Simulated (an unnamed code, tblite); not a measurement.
Forces on Cu(NH3)(OMe) (CH₆CuNO) at its PBE-D4/def2-SVP geometry. The state is a singlet with charge 0.

The xTB rows come from tblite.

GFN1-xTB (tblite), largest force 1.69 eV/Å:

```xyz
10
positions Å, forces eV/Å
Cu   -0.483    0.225    0.327   -0.186   -0.221    0.139
N    -1.119    2.000    0.715   -0.587    1.548    0.360
H    -1.559    2.450   -0.103    0.390   -0.366    0.777
H    -0.360    2.628    1.023   -0.725   -0.527   -0.273
H    -1.825    2.004    1.467    0.640    0.045   -0.690
O    -0.018   -1.480    0.067    0.257    0.281   -0.205
C     1.079   -1.849   -0.694    1.081   -0.985   -0.715
H     1.025   -1.560   -1.782   -0.157   -0.062    0.610
H     1.191   -2.966   -0.691   -0.097    0.399    0.039
H     2.069   -1.453   -0.330   -0.616   -0.112   -0.042
```

GFN2-xTB (tblite), largest force 0.99 eV/Å:

```
Cu -0.095 -0.065 0.069
N -0.307 0.918 0.193
H 0.257 -0.426 0.271
H -0.210 -0.481 -0.169
H 0.392 -0.267 -0.379
O 0.460 0.246 -0.337
C 0.564 -0.432 -0.368
H -0.195 0.001 0.610
H -0.232 0.556 0.123
H -0.634 -0.050 -0.011
```

ωB97X-V/def2-TZVP (unnamed code), largest force 1.03 eV/Å:

```
Cu -0.093 0.013 0.066
N -0.269 0.834 0.159
H 0.265 -0.303 0.462
H -0.420 -0.395 -0.179
H 0.431 -0.054 -0.450
O 0.132 0.034 -0.099
C 0.749 -0.503 -0.503
H -0.109 -0.063 0.594
H -0.097 0.553 0.028
H -0.588 -0.116 -0.078
```

Wall time with 10 atoms in the input: wB97X-V/def2-TZVP single point in the unnamed code, 11 s on 2 threads, on AMD EPYC 7R13. The hosts were shared with other jobs. The unnamed code was a development build.
